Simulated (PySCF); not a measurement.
The same groups moved round the core (propene amino). All species are isolated molecules in the gas phase. One relaxed conformer stands for each flexible species; it need not be the lowest. Strings in code marks are SMILES.

Quantity: electronic energy of isomers of C3H7N relative to `C=C(C)N`, in kcal/mol.

A: `C/C=C\N`
B: `C/C=C/N`
C: `C=CCN`

Question: Put the candidates in order of electronic energy of isomers of C3H7N relative to `C=C(C)N`, lowest first, for PBE-D3(BJ)/def2-TZVP // r2SCAN-D4/def2-TZVP (PySCF).

Answer: A (2.43 kcal/mol), B (2.77 kcal/mol), C (10.9 kcal/mol)
